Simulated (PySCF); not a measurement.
## Dipole response of Po⁺ (polonium, charge +1)

[Xe] 4f14 5d10 6s2 6p3, high-spin 4S determinant. Computed with PySCF 2.14 in ANO-RCC-VTZP (8s7p5d3f2g, 93 functions), with the spin-free X2C one-electron Hamiltonian (Gaussian nucleus). Coupled (time-dependent) response in atomic units; α is the mean over directions. The basis has no added diffuse functions, which lowers α and C₆.

```tsv
method	mean α (bohr³)	C₆ (like pair)	S(−4)
M06-2X	20.18	190.1	72.50
```

S(−4) is the Cauchy moment in α(ω) = α(0) + S(−4) ω² + …

α(iu) at M06-2X:

```
u (hartree)  α(iu) (bohr³)
          0          20.18
     0.0500          20.00
      0.100          19.49
      0.200          17.75
      0.300          15.58
      0.500          11.57
      0.750          8.111
       1.00          5.997
       1.50          3.752
       2.00          2.626
       3.00          1.527
       5.00         0.7120
```

For an ion, C₆ is the dispersion term alone; charge-induced terms of lower order in 1/R come first.

Spin-orbit coupling, which splits the p, d and f shells strongly at this Z, is absent. Spin-orbit coupling is strong in this species (close to jj coupling), so the high-spin LS determinant is a model state, not a physical level.
